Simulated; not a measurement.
Born–Oppenheimer molecular dynamics of BBrFH₃ (6 atoms, charge 0, multiplicity 1). It starts at the highest image of a converged band, a first-order saddle point between two minima.

Level of theory: RKS B3LYP/def2-SVP.

| Quantity | Value |
| --- | --- |
| ensemble | NVE (velocity Verlet) |
| time step | 0.5 fs |
| steps asked | 200 |
| starting velocities drawn for | 100 K |
| seed | 7466 |

Frames 2.5 fs apart, positions in Å.

Velocities at 65 fs (Å/ps):

```
B 0.88 15.92 3.47
F -1.20 18.46 2.13
H -16.11 25.53 -20.26
H 12.98 27.79 -9.01
Br 0.17 -7.13 -0.12
H 2.69 -6.54 -38.25
```

```xyz
6
Properties=species:S:1:pos:R:3 time_fs=65 energy_less_start_eV=-0.851 T=1746
B -0.010 0.677 0.181
F -0.017 0.812 1.504
H 1.067 0.744 -0.334
H -1.089 0.608 -0.342
Br 0.089 -2.592 0.557
H 0.195 -3.976 0.959
6
Properties=species:S:1:pos:R:3 time_fs=67.5 energy_less_start_eV=-0.857 T=1758
B -0.008 0.719 0.192
F -0.020 0.858 1.509
H 1.033 0.802 -0.392
H -1.061 0.670 -0.371
Br 0.089 -2.610 0.556
H 0.202 -3.987 0.862
6
Properties=species:S:1:pos:R:3 time_fs=70 energy_less_start_eV=-0.833 T=1711
B -0.007 0.765 0.204
F -0.022 0.903 1.513
H 1.016 0.848 -0.448
H -1.048 0.718 -0.404
Br 0.090 -2.628 0.556
H 0.211 -4.014 0.769
6
Properties=species:S:1:pos:R:3 time_fs=72.5 energy_less_start_eV=-0.815 T=1677
B -0.006 0.815 0.213
F -0.025 0.948 1.517
H 1.006 0.881 -0.476
H -1.048 0.750 -0.422
Br 0.090 -2.645 0.556
H 0.223 -4.068 0.680
6
Properties=species:S:1:pos:R:3 time_fs=75 energy_less_start_eV=-0.830 T=1705
B -0.006 0.868 0.215
F -0.026 0.992 1.521
H 1.001 0.905 -0.461
H -1.049 0.771 -0.412
Br 0.090 -2.663 0.555
H 0.234 -4.113 0.590
6
Properties=species:S:1:pos:R:3 time_fs=77.5 energy_less_start_eV=-0.876 T=1795
B -0.009 0.922 0.211
F -0.027 1.036 1.525
H 1.011 0.927 -0.412
H -1.052 0.788 -0.375
Br 0.091 -2.681 0.555
H 0.243 -4.120 0.498
6
Properties=species:S:1:pos:R:3 time_fs=80 energy_less_start_eV=-0.893 T=1827
B -0.013 0.976 0.206
F -0.028 1.080 1.528
H 1.046 0.955 -0.352
H -1.067 0.807 -0.330
Br 0.091 -2.700 0.555
H 0.250 -4.101 0.406
6
Properties=species:S:1:pos:R:3 time_fs=82.5 energy_less_start_eV=-0.864 T=1771
B -0.018 1.027 0.204
F -0.028 1.125 1.531
H 1.091 0.993 -0.296
H -1.096 0.833 -0.297
Br 0.092 -2.718 0.554
H 0.259 -4.094 0.311
6
Properties=species:S:1:pos:R:3 time_fs=85 energy_less_start_eV=-0.836 T=1716
B -0.021 1.075 0.206
F -0.028 1.170 1.532
H 1.117 1.044 -0.252
H -1.121 0.873 -0.283
Br 0.092 -2.736 0.554
H 0.272 -4.115 0.210
6
Properties=species:S:1:pos:R:3 time_fs=87.5 energy_less_start_eV=-0.838 T=1721
B -0.023 1.119 0.214
F -0.029 1.216 1.534
H 1.106 1.108 -0.229
H -1.119 0.930 -0.285
Br 0.092 -2.754 0.554
H 0.284 -4.129 0.109
6
Properties=species:S:1:pos:R:3 time_fs=90 energy_less_start_eV=-0.881 T=1804
B -0.024 1.160 0.225
F -0.030 1.262 1.535
H 1.076 1.182 -0.238
H -1.093 1.001 -0.304
Br 0.093 -2.773 0.554
H 0.292 -4.107 0.018
6
Properties=species:S:1:pos:R:3 time_fs=92.5 energy_less_start_eV=-0.912 T=1863
B -0.024 1.200 0.237
F -0.032 1.308 1.538
H 1.051 1.260 -0.281
H -1.063 1.078 -0.337
Br 0.093 -2.792 0.553
H 0.296 -4.056 -0.063
```

Of the whole run (100 fs, mean temperature of the second half 1727 K): The conserved energy stayed within 0.037 meV per atom of its start (net change 0.015 meV per atom), so the integration is sound. The kinetic energy rose, since the run started high on the potential surface and went downhill. It ends in pieces (BFH2 + BrH), so much of that is their flight and rotation, not heat. A run of 0.1 ps of so small a system gives no equilibrium averages. The orbitals stay closed-shell, which can raise the energy where a bond breaks towards radicals; this wasn't checked here.

The run took 8.4 min on 1 thread of Arm Neoverse V1 (shared host), peak memory 0.16 GiB.
